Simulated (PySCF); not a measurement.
A mixed set of molecules. Computed, not measured: TDDFT PBE0/def2-SVPD, vertical, gas phase, core orbitals frozen in the response (PySCF 2.14.0, density-fitted response routines). Geometries: PBE0-D3(BJ)/def2-SVP; one conformer of each isolated species. Triplets are in the Tamm–Dancoff approximation. Atoms past krypton carry core potentials; spin–orbit coupling is left out.

Task: Rank by computed HOMO–LUMO gap, lowest first.
A. `N#CC=C=S`
B. `CCC(C)(C)Cl`
C. `C=[CH][Sn]([CH]=C)([CH2]C)[CH2]C`
D. `[F][Cr]([F])(=[S])=[S]`
E. `CB1OBOB(O[SiH3])O1`

Result: D (3.23 eV), A (4.16 eV), C (6.70 eV), B (8.69 eV), E (9.02 eV).

```tsv
SMILES	gap (eV)	HOMO (eV)	LUMO (eV)	S1 (eV)	T1 (eV)	α (au)	S1 mainly
[F][Cr]([F])(=[S])=[S]	3.23	-8.07	-4.85	1.55	1.15	75.5	H→L (98%)
N#CC=C=S	4.16	-7.45	-3.29	2.46	2.12	64.5	H→L (99%)
C=[CH][Sn]([CH]=C)([CH2]C)[CH2]C	6.70	-6.96	-0.26	5.73	4.19	138.7	H→L (79%)
CCC(C)(C)Cl	8.69	-8.25	0.44	7.12	6.43	76.9	H→L (59%)
CB1OBOB(O[SiH3])O1	9.02	-9.28	-0.26	7.56	6.98	85.7	H-1→L (65%)
```

H and L stand for HOMO and LUMO.

- `[F][Cr]([F])(=[S])=[S]`: for S1 the Löwdin share of chromium is 5% in HOMO and 50% in LUMO (ligand-to-metal charge transfer by this measure).
- `N#CC=C=S`: Löwdin shares by element: HOMO carbon 40% or more, sulfur 35%, nitrogen 15%; LUMO carbon 49% or more, sulfur 42%, hydrogen 4%.
- `C=[CH][Sn]([CH]=C)([CH2]C)[CH2]C`: Löwdin shares by element: HOMO carbon 44% or more, tin 13% (atoms not listed hold the other 42%); LUMO carbon 64% or more, tin 8% (atoms not listed hold the other 28%).
- `CCC(C)(C)Cl`: Löwdin shares by element: HOMO chlorine 77%, carbon 18% or more; LUMO chlorine 31%, hydrogen 17% or more, carbon 13% or more (atoms not listed hold the other 38%).
- `CB1OBOB(O[SiH3])O1`: Löwdin shares by element: HOMO (one of a set within 0.03 eV) hydrogen 32% or more, oxygen 29% or more, silicon 25%; LUMO boron 47% or more, oxygen 24% or more (atoms not listed hold the other 29%).

Time and hardware: 5 timed runs behind this (TDDFT PBE0/def2-SVPD; inputs of 5 to 25 atoms) needed 13 s to 6.8 min of wall time each (median 3.1 min), on one thread of AMD EPYC or Arm Neoverse V2 (where recorded). Some hosts were shared, so the times are rough.
